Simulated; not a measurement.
Consider the ligand exchange at a Ge–C bond: `C=[C]([AlH2])[GeH3]` + `CC#CO` → `CC#C[O][GeH3]` + `C=[CH][AlH2]`.

Computed with an electronic-structure code on PBE0-D4/def2-TZVP structures; ΔE is electronic, products minus reactants. CBS: MP2 limit from def2 TZ/QZ plus the TZ coupled-cluster correction, frozen cores. Functionals use def2-TZVPP. For Ge outer-core shells are correlated without core-valence functions, which leaves a few kJ/mol of doubt a bond. Scalar relativity is left out up to krypton. One conformer a species, not always the lowest.

```csv
level,ΔE (kJ/mol)
PBE-D4,-39.1
r2SCAN-D4,-46.5
HF/def2-TZVPP,-63.2
CCSD/def2-TZVPP,-45.7
CCSD(T)/def2-TZVPP,-43.9
HF/def2-QZVPP,-64.9
HF/CBS(def2),-65.1
CCSD/CBS(def2),-42.8
```

(1) What does CCSD(T)/CBS give? (An estimate is asked.)

Largest T1 diagnostic among the species: 0.012.

Results:

(1) The calculation gave: -41.0 kJ/mol. The listed levels differ from it by 1.9, -5.5, -22.2, -4.7, -2.9, -23.9, -24.1, -1.8 kJ/mol.

In def2-TZVPP, CCSD(T) changes the Hartree–Fock value by +19.3 kJ/mol (the triples alone add +1.8 kJ/mol) and MP2 changes it by +19.4 kJ/mol. The D4 term adds +3.8 kJ/mol with B3LYP and +2.0 kJ/mol with PBE0; it sums over pairs of atoms, weighted by their polarisabilities, and B3LYP, whose exchange is more repulsive, gets the larger term.

B3LYP here is the variant with VWN-RPA as its local correlation; programs differ in this.

CCSD(T)/CBS has its own doubt, a few kJ/mol and more with outer-core shells, so smaller differences from it don't rank the levels.

Wall-clock times of runs on species here (8 to 11 atoms): PBE-D4/def2-TZVPP single point (4 runs), 1.4 to 3.2 s each; r2SCAN-D4/def2-TZVPP single point (4 runs), 2 to 6.5 s each; PBE0-D4/def2-TZVP relaxation (4 runs), 12 to 32 s each; CCSD(T)/def2-TZVPP single point (4 runs), 24 s to 4.4 min each. They ran on 2 to 4 threads of various Arm Neoverse and Intel Xeon processors (where recorded). Some hosts were shared, so the times are rough. The program was a development build.
